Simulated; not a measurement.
`[NH2][SnH]([F])[Cl]` + CH₃NH₂ → `C[NH][SnH]([F])[Cl]` + NH₃  (ligand exchange at the Sn–N bond)

Calculated with an electronic-structure code (gas phase, PBE0-D4/def2-TZVP geometries, no zero-point term in ΔE). CBS: MP2 limit from def2 TZ/QZ plus the TZ coupled-cluster correction, frozen cores. This one scheme is used for every species. Functionals use def2-TZVPP. B3LYP here is the variant with VWN-RPA as its local correlation; programs differ in this. HSE06 is defined as in plane-wave codes. Elements past krypton have def2 core potentials. For Sn outer-core shells are correlated without core-valence functions, which leaves a few kJ/mol of doubt a bond. Each species was taken in one conformer, which may not be the lowest.

| level | ΔE (kJ/mol) | difference from CCSD(T)/CBS |
| --- | --- | --- |
| LDA (SPW92) | -0.1 | 2.7 |
| PBE-D4 | -0.3 | 2.5 |
| revPBE-D4 | -0.9 | 1.9 |
| BLYP-D4 | -1.8 | 1.0 |
| B97M-V | 1.3 | 4.1 |
| PBE0-D4 | 0.8 | 3.6 |
| B3LYP-D4 | -0.6 | 2.2 |
| r2SCAN0-D4 | 1.0 | 3.8 |
| HSE06-D4 | 0.8 | 3.6 |
| BHLYP-D4 | 0.4 | 3.2 |
| CAM-B3LYP-D4 | 1.3 | 4.1 |
| ωB97X-V | 1.5 | 4.3 |
| ωB97M-V | 1.4 | 4.2 |
| PBE-QIDH | 1.5 | 4.3 |
| PBE | 3.0 | 5.8 |
| revPBE | 4.5 | 7.3 |
| r2SCAN | 0.9 | 3.7 |
| PBE0 | 3.9 | 6.7 |
| B3LYP | 4.6 | 7.4 |
| r2SCANh | 1.5 | 4.3 |
| r2SCAN0 | 2.3 | 5.1 |
| HSE06 | 3.8 | 6.6 |
| BHLYP | 5.3 | 8.1 |
| CAM-B3LYP | 4.6 | 7.4 |
| LC-ωPBE | 4.9 | 7.7 |
| RPA@PBE/def2-TZVPP | -1.1 | 1.7 |
| HF/def2-SVP | 5.2 | 8.0 |
| MP2/def2-SVP | -1.8 | 1.0 |
| CCSD/def2-SVP | -0.3 | 2.5 |
| CCSD(T)/def2-SVP | -1.4 | 1.4 |
| HF/def2-TZVPP | 7.6 | 10.4 |
| MP2/def2-TZVPP | -2.4 | 0.4 |
| CCSD/def2-TZVPP | 0.5 | 3.3 |
| CCSD(T)/def2-TZVPP | -1.0 | 1.8 |
| HF/def2-QZVPP | 7.2 | 10.0 |
| MP2/def2-QZVPP | -3.6 | -0.8 |
| SCS-MP2/def2-QZVPP | -1.6 | 1.2 |
| HF/CBS(def2) | 7.2 | 10.0 |
| MP2/CBS(def2) | -4.2 | -1.4 |
| CCSD/CBS(def2) | -1.3 | 1.5 |
| CCSD(T)/CBS | -2.8 | 0 |

Largest T1 diagnostic among the species: 0.013.

Leaving LDA and LC-ωPBE aside and taking each functional with its dispersion term where it has one, the values, not all of them listed here, spread over 3.9 kJ/mol, from BLYP-D4 to B2PLYP. LDA lies −3.1 kJ/mol from PBE without D4. In def2-TZVPP, CCSD(T) changes the Hartree–Fock value by −8.6 kJ/mol (the triples alone add −1.5 kJ/mol) and MP2 changes it by −10.0 kJ/mol.

CCSD(T)/CBS has its own doubt, a few kJ/mol and more with outer-core shells, so smaller differences from it don't rank the levels.

Wall-clock times of runs on species here (4 to 10 atoms): BLYP-D4/def2-TZVPP single point (4 runs), 0.46 to 2.4 s each on 2 to 4 threads; PBE0-D4/def2-TZVPP single point (4 runs), 0.46 to 3.7 s each on 2 to 4 threads; B3LYP-D4/def2-TZVPP single point (4 runs), 0.83 to 5.5 s each on 2 to 4 threads; wB97X-V/def2-TZVPP single point (4 runs), 1.9 to 10 s each on 2 to 4 threads; CCSD(T)/def2-QZVPP single point, 10 s on 2 threads; CCSD(T)/def2-TZVPP single point (4 runs), 1.6 s to 3.9 min each on 2 to 4 threads. They ran on AMD EPYC 7B13 or AMD EPYC 7R13 (where recorded). Some hosts were shared with other jobs. The program was a development build.
